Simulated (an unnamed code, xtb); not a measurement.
Final energies of [SnH3]−, multiplicity 1 in kcal/mol relative to the start "pyramidal, angles summing to 284°", each level at its own relaxed geometry (xtb for GFN2-xTB, else the unnamed code in def2-TZVPD with def2 ECPs; correlated levels with the program's default frozen cores; the unnamed code runs restricted). Saddle points were followed down their imaginary modes. A star marks a level that ends at another structure (bonds, symmetry or shape) than CCSD(T). A few starts can't show that the lowest structure is among them.

The structure taken as zero, at frozen-core CCSD(T)/def2-TZVPD with def2 ECPs:

```xyz
4

Sn     0.0000     0.0000     0.7381
H      1.4947     0.0000    -0.2461
H     -0.7473     1.2944    -0.2461
H     -0.7473    -1.2944    -0.2461
```
Charge -1, spin multiplicity 1.

```tsv
start	ends at CCSD(T) as	GFN2-xTB	HF	MP2	CCSD(T)
pyramidal, angles summing to 284°	same bonds, pyramidal, angles summing to 278° (C3v)	0.0	0.0	0.0	0.0
T-shaped	same bonds, pyramidal, angles summing to 278° (C3v); against the zero: nearly the same geometry	-2.7*	0.0	0.0	0.0
```

* T-shaped, GFN2-xTB: same bonds, trigonal planar (D3h); against CCSD(T): H–Sn 2.35 against 1.79 Å; sorted bond angles differing by up to 27°.

Frozen orbitals beyond the core potentials: 4.
